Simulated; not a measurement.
A nudged elastic band was laid between two geometries of C2H7Ga + ClH (12 atoms, charge 0, multiplicity 1).

Method: RKS PBE0-D4/def2-SVP.

```json
{
 "movable images": "5",
 "climbing image": "yes",
 "spring": "5.0 eV/Å²",
 "optimiser": "quadratic models (default)",
 "start path": "through a guess of the saddle point",
 "force threshold": "0.05 eV/Å",
 "iteration limit": "60",
 "end points": "relaxed"
}
```

Image 0:

```xyz
12
Properties=species:S:1:pos:R:3
Ga 0.009 -0.059 -0.059
H 0.008 -0.296 1.529
C 1.753 -0.077 -0.967
H 2.114 -1.116 -1.054
H 1.692 0.345 -1.981
H 2.506 0.484 -0.394
C -1.743 -0.018 -0.952
H -2.219 -1.011 -0.886
H -2.414 0.698 -0.455
H -1.662 0.254 -2.014
Cl 0.070 2.629 1.066
H 0.046 1.560 1.814
```

Image 6:

```xyz
12
Properties=species:S:1:pos:R:3
Ga 0.023 0.782 -0.593
H 0.005 -0.287 1.848
C 1.790 0.009 -0.916
H 1.762 -1.090 -0.943
H 2.172 0.368 -1.885
H 2.497 0.337 -0.140
C -1.777 0.083 -0.895
H -1.806 -1.016 -0.838
H -2.481 0.505 -0.164
H -2.120 0.380 -1.900
Cl 0.072 2.854 0.101
H 0.022 0.466 1.973
```

(1) Which bonds break or form, and what moves?

(2) Give the energies along the band, and the barrier.

(3) What is the geometry of the highest image?

(4) What are the harmonic wavenumbers there?

The band took 10 iterations and of the order of 6 core-minutes.

## Answers

(1) Bonds broken: Ga1–H2, Cl11–H12. Bonds formed: Ga1–Cl11, H2–H12. C2H7Ga + ClH becomes C2H6ClGa + H2.

(2) The forces met the threshold. The highest image is number 1 of 0 to 6, 0.074 eV above the first end and 1.177 eV above the last; the last end lies 1.103 eV below the first. A vibrational analysis at the climbing image gives one clearly imaginary mode, 493i cm⁻¹: a first-order saddle point. The orbitals stay closed-shell, which can raise the energy where a bond breaks towards radicals; this wasn't checked here.

```
image  path coordinate (Å)  energy (eV)  Ga1–H2 (Å)  Cl11–H12 (Å)  Ga1–Cl11 (Å)
    0                 0.00        0.000        1.61          1.31          2.91
    1                 0.76        0.074        1.69          1.46          2.62
    2                 1.19       -0.317        1.88          1.84          2.41
    3                 1.61       -0.846        2.14          2.21          2.25
    4                 2.03       -1.052        2.41          2.58          2.20
    5                 2.45       -1.101        2.63          2.95          2.19
    6                 2.87       -1.103        2.67          3.03          2.19
```

(3) 
```xyz
12
Properties=species:S:1:pos:R:3
Ga 0.014 0.148 -0.159
H 0.008 -0.026 1.521
C 1.805 -0.042 -0.922
H 2.017 -1.100 -1.142
H 1.881 0.523 -1.864
H 2.571 0.329 -0.227
C -1.787 -0.012 -0.906
H -2.180 -1.026 -0.739
H -2.463 0.702 -0.413
H -1.792 0.188 -1.988
Cl 0.056 2.523 0.951
H 0.030 1.184 1.536
```

(4) 493i, 58, 61, 101, 134, 152, 336, 453, 555, 615, 678, 722, 764, 821, 984, 1061, 1220, 1222, 1355, 1421, 1425, 1427, 1433, 1729, 3061, 3062, 3164, 3168, 3181, 3185 cm⁻¹.

Run time: 100 s on 4 threads of Arm Neoverse V1 (shared host), peak memory 0.31 GiB.
